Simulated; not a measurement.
All-electron atom: Lr XXIX in [Xe] 4f14 5d7 (the NIST ground configuration). All-electron calculation, scalar-relativistic Kohn-Sham, r2SCAN, spin-polarised, spherical densities, finite nucleus; open shells are filled with parallel spins first (spin-orbit coupling, left out, can overturn this in heavy ions); meta-GGA in the generalised Kohn-Sham scheme; Fermi nuclear charge, rms radius 5.95 fm (estimated from 0.836 A^(1/3) + 0.57 fm). Program: a radial shooting solver on a logarithmic mesh with Libxc functionals.

Normalised radial functions P(r) = r R(r), r in bohr:

r	5p up	5p down
0.000489	0.0032	0.0032
0.0006368	0.0049	0.0049
0.0008291	0.0073	0.0074
0.00108	0.0110	0.0111
0.001406	0.0166	0.0167
0.001831	0.0249	0.0250
0.002384	0.0373	0.0374
0.003079	0.0547	0.0549
0.004009	0.0807	0.0809
0.005221	0.1175	0.1178
0.006798	0.1682	0.1687
0.008852	0.2349	0.2356
0.01153	0.3167	0.3176
0.01501	0.4058	0.4070
0.01954	0.4826	0.4840
0.02545	0.5105	0.5120
0.03314	0.4387	0.4400
0.04315	0.2208	0.2213
0.05618	-0.1392	-0.1398
0.07258	-0.5162	-0.5179
0.0945	-0.6979	-0.7000
0.1231	-0.4237	-0.4246
0.1602	0.2812	0.2827
0.2086	0.9153	0.9183
0.2717	0.7887	0.7898
0.3538	-0.2179	-0.2214
0.4606	-1.3216	-1.3255
0.5998	-1.5972	-1.5953
0.781	-1.0281	-1.0256
1.017	-0.3657	-0.3658
1.324	-0.0654	-0.0660
1.724	-0.0050	-0.0051

5p up: eigenvalue -1030.9 eV, 3 radial nodes at r = 0.0512, 0.146, 0.337 bohr, <r> = 0.575 bohr, 90 % of the charge inside 0.806 bohr. 5p down: eigenvalue -1024.5 eV, 3 radial nodes at r = 0.0512, 0.146, 0.337 bohr, <r> = 0.575 bohr, 90 % of the charge inside 0.806 bohr.

The run behind this took 0.31 s on one thread (processor not recorded).
